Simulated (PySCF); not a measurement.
Isomers of C6H8ClFO, one GFN2-xTB conformer each. Single-point energies are computed at PBE0/pcSseg-1 (PySCF, gas phase, no added dispersion term), electronic only.

```csv
SMILES,GFN2-xTB relative energy (kcal/mol)
CC1(C)C[C@]1(F)C(=O)Cl,8.3
C[C@@H]1COC=C(Cl)[C@@H]1F,0.0
```

Conformers: `[CH3:1][C:2]1([CH3:3])[CH2:4][C@:5]1([F:6])[C:7](=[O:8])[Cl:9]` with C4–C5–C7–O8 -25°; `[CH3:1][C@@H:2]1[CH2:3][O:4][CH:5]=[C:6]([Cl:7])[C@@H:8]1[F:9]` with C1–C2–C3–O4 175°, C2–C3–O4–C5 41°, C3–O4–C5–C6 -8°, C5–C6–C8–F9 99°.

Question: What does PBE0/pcSseg-1 give for the same structures?

Answer: 
```tsv
SMILES	PBE0/pcSseg-1 E (Eh)	PBE0/pcSseg-1 (kcal/mol)	GFN2-xTB (kcal/mol)	point group
CC1(C)C[C@]1(F)C(=O)Cl	-868.03504	0.0	8.3	C1
C[C@@H]1COC=C(Cl)[C@@H]1F	-868.03079	2.7	0.0	C1
```

GFN2-xTB puts C[C@@H]1COC=C(Cl)[C@@H]1F lowest instead. As drawn, the lower has a three-membered ring, a C=O bond and a quaternary carbon, which the higher lacks; the higher has a C=C bond outside aromatic rings, which the lower lacks.

Question: Which frontier levels, dipoles and rotational constants go with these structures?

Answer: 
| SMILES | HOMO (eV, PBE0/pcSseg-1) | LUMO (eV) | dipole (D) | A, B, C (MHz) |
| --- | --- | --- | --- | --- |
| CC1(C)C[C@]1(F)C(=O)Cl | -8.31 | -1.30 | 3.26 | 2262, 1039, 863.0 |
| C[C@@H]1COC=C(Cl)[C@@H]1F | -6.72 | -0.04 | 2.68 | 2197, 1064, 808.3 |

Of two timed runs behind this (PBE0/pcSseg-1 NMR shielding; inputs of 17 atoms), the shorter needed 37 s of wall time and the longer 39 s, on one thread of Arm Neoverse V1. The hosts were shared with other jobs.
